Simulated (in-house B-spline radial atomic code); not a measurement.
Ionisation energies along the 31-electron series, configuration [Ar] 3d10 4s2 4p1, as differences of self-consistent energies. Dirac energy differences include first-order Breit, QED and recoil terms. NIST's values go from ground level to ground level; the uncertainty of those that are theory runs from under 0.1 % in few-electron ions to several per cent in heavy many-electron ones. Computed with a radial B-spline atomic code at the basis-set limit: Dirac-Hartree-Fock, average of the configuration, finite nuclei.

| ion | configuration after | ionisation energy (eV) | IE/(q+1)² (eV) | Breit and QED recoil part (eV) | tabulated value (eV) | tabulated kind | computed minus tabulated (eV) |
| --- | --- | --- | --- | --- | --- | --- | --- |
| Pt47+ | [Ar] 3d10 4s2 | 2515.4 | 1.0918 | -2.7301 | 2603 | tabulated theory | -88 |
| Au48+ | [Ar] 3d10 4s2 | 2614.2 | 1.0888 | -2.8866 | 2708 | tabulated theory | -94 |
| Hg49+ | [Ar] 3d10 4s2 | ? | ? | ? | ? | tabulated theory | ? |
| Tl50+ | [Ar] 3d10 4s2 | 2817.8 | 1.0834 | -3.2188 | 2925 | tabulated theory | -107 |
| Pb51+ | [Ar] 3d10 4s2 | 2922.7 | 1.0809 | -3.395 | 3036 | tabulated theory | -113 |
| Bi52+ | [Ar] 3d10 4s2 | 3029.7 | 1.0786 | -3.5782 | 3151 | tabulated theory | -121 |
| Po53+ | [Ar] 3d10 4s2 | 3138.8 | 1.0764 | -3.7685 | 3268 | tabulated theory | -129 |
| At54+ | [Ar] 3d10 4s2 | ? | ? | ? | ? | tabulated theory | ? |
| Rn55+ | [Ar] 3d10 4s2 | 3363.2 | 1.0724 | -4.1715 | 3510 | tabulated theory | -147 |
| Fr56+ | [Ar] 3d10 4s2 | 3478.5 | 1.0707 | -4.3848 | 3635 | tabulated theory | -156 |
| Ra57+ | [Ar] 3d10 4s2 | 3596.1 | 1.069 | -4.6061 | 3762 | tabulated theory | -166 |
| Ac58+ | [Ar] 3d10 4s2 | 3715.8 | 1.0674 | -4.8357 | 3893 | tabulated theory | -177 |
| Th59+ | [Ar] 3d10 4s2 | 3837.7 | 1.066 | -5.0739 | 4025 | tabulated theory | -187 |
| Pa60+ | [Ar] 3d10 4s2 | 3961.7 | 1.0647 | -5.321 | 4161 | tabulated theory | -199 |
| U61+ | [Ar] 3d10 4s2 | 4088.0 | 1.0635 | -5.5773 | 4299 | tabulated theory | -211 |
| Np62+ | [Ar] 3d10 4s2 | 4216.6 | 1.0624 | -5.843 | 4441 | tabulated theory | -224 |
| Pu63+ | [Ar] 3d10 4s2 | 4347.4 | 1.0614 | -6.1184 | 4585 | tabulated theory | -238 |
| Am64+ | [Ar] 3d10 4s2 | 4480.5 | 1.0605 | -6.4039 | 4733 | tabulated theory | -252 |
| Cm65+ | [Ar] 3d10 4s2 | 4615.9 | 1.0597 | -6.6997 | 4880 | tabulated theory | -264 |
| Bk66+ | [Ar] 3d10 4s2 | ? | ? | ? | ? | tabulated theory | ? |
| Cf67+ | [Ar] 3d10 4s2 | 4893.8 | 1.0583 | -7.3241 | 5190 | tabulated theory | -296 |
| Es68+ | [Ar] 3d10 4s2 | 5036.3 | 1.0578 | -7.6534 | 5350 | tabulated theory | -314 |

Fill in the row of Hg49+.

ionisation energy (eV): 2715.0; IE/(q+1)² (eV): 1.086; Breit and QED recoil part (eV): -3.0494; tabulated value (eV): 2815; computed minus tabulated (eV): -100.

Fill in the row of At54+.

ionisation energy (eV): 3249.9; IE/(q+1)² (eV): 1.0743; Breit and QED recoil part (eV): -3.9663; tabulated value (eV): 3388; computed minus tabulated (eV): -138.

Fill in the row of Bk66+.

ionisation energy (eV): 4753.7; IE/(q+1)² (eV): 1.059; Breit and QED recoil part (eV): -7.0064; tabulated value (eV): 5040; computed minus tabulated (eV): -286.

Where a p, d or f electron is removed, the computed value is a mean over both j, so part of the spin-orbit splitting enters the gap to the tabulated one, beside averaging over terms, missing correlation and the tabulated value's own uncertainty.

Time and hardware: 44 timed runs behind this took 0.38 to 1.2 s of wall time each (median 0.61 s), on one thread (processor not recorded).
